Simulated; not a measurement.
Reactions of `C[SiH](O)CS`.

Computed with an electronic-structure code on PBE0-D4/def2-TZVP structures; ΔE is electronic, products minus reactants. CBS: MP2 limit from def2 TZ/QZ plus the TZ coupled-cluster correction, frozen cores. This one scheme is used for every species. DFT in def2-TZVPP. Triplets are unrestricted, without spin–orbit coupling. Each species was taken in one conformer, which may not be the lowest.

| reaction | CCSD(T)/CBS(def2) (kJ/mol) |
| --- | --- |
| `C[SiH](O)CS` → `OCS` + `C[SiH]` | 427 |
| `C[SiH](O)CS` → `[CH2]` (triplet) + `O[SiH2]CS` | ? |
| `C[SiH](O)CS` → `OCC[SiH2]S` | 116 |
| `C[SiH](O)CS` + H–F → `C[SiH](F)CS` + H₂O | -44 |
| `C[SiH](O)CS` + `B[Si](O)(F)F` → `C[SiH](O)[Si](O)(F)F` + `BCS` | ? |
| `C[SiH](O)CS` → `OCSC[SiH3]` | ? |
| `C[SiH](O)CS` + H₂O → `C[SiH](O)O` + CH₃SH | -106 |
| `C[SiH](O)CS` → `C[Si]O` + CH₃SH | 192 |
| `C[SiH](O)CS` + `S[Si]Cl` → `CS[Si]Cl` + `O[SiH2]CS` | 63 |
| `C[SiH](O)CS` → `COCS[SiH3]` | 205 |

Task: Fill in the missing values. (An estimate is asked.)

Result: the program gave: `C[SiH](O)CS` → `[CH2]` (triplet) + `O[SiH2]CS`: +484.2 kJ/mol; `C[SiH](O)CS` + `B[Si](O)(F)F` → `C[SiH](O)[Si](O)(F)F` + `BCS`: -3.6 kJ/mol; `C[SiH](O)CS` → `OCSC[SiH3]`: +226.7 kJ/mol.

Largest T1 diagnostic: 0.014, for `S[Si]Cl`.

Wall-clock times of runs on species here: PBE0-D4/def2-TZVP vibrational analysis (14 runs), 0.8 s to 2.7 min each. They ran on 2 to 4 threads of various AMD EPYC, Arm Neoverse and Intel Xeon processors (where recorded). Some shared hosts; development build.
